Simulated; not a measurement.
Results of a calculation; reference values are marked as such.
Yb12+, configuration [Kr] 4d10 4f(5/2: 6, 7/2: 3) 5s2 5p(1/2: 1, 3/2: 0) (not the ground configuration).

Code: a radial shooting solver on a logarithmic mesh with Libxc functionals. Model: Dirac Kohn-Sham, PBE, spin-unpolarised, spherical densities, finite nucleus; Fermi nuclear charge, rms radius 5.3108 fm.

Energy parts (eV):
total: -381736.34
kinetic: 424151.41
electron-nucleus: -933274.20
Hartree: 135146.00
exchange-correlation: -7759.56

Orbitals (lengths in bohr, moments of r in powers of bohr):
orbital  occ.  eigenvalue (eV)      <r^2>  small-component weight
1s1/2       2        -61403.60  0.0005300                6.90e-02
2s1/2       2        -10608.39   0.008154                1.55e-02
2p1/2       2        -10131.29   0.005861                1.55e-02
2p3/2       4        -9084.368   0.007073                1.42e-02
3s1/2       2        -2589.381    0.05359                5.03e-03
3p1/2       2        -2378.575    0.04944                4.97e-03
3p3/2       4        -2156.339    0.05617                4.59e-03
3d3/2       4        -1797.061    0.04400                4.47e-03
3d5/2       6        -1748.531    0.04586                4.36e-03
4s1/2       2        -708.2732     0.2638                1.66e-03
4p1/2       2        -622.4939     0.2729                1.58e-03
4p3/2       4        -570.7360     0.3072                1.44e-03
4d3/2       4        -428.9265     0.3336                1.27e-03
4d5/2       6        -419.2207     0.3457                1.23e-03
4f5/2       6        -242.9083     0.4259                9.15e-04
4f7/2       3        -241.0881     0.4333                9.02e-04
5s1/2       2        -261.5596      1.189                4.89e-04
5p1/2       1        -231.8669      1.325                4.44e-04
5p3/2       0        -220.3100      1.457                4.14e-04

The highest occupied level is 5p1/2 at -231.87 eV. The electron density at the nucleus is 1.027e+06 e/bohr^3. The density falls to 0.001 e/bohr^3 at r = 2.16 bohr.

Timing: the run behind this took 0.21 s of wall time on one thread (processor not recorded).
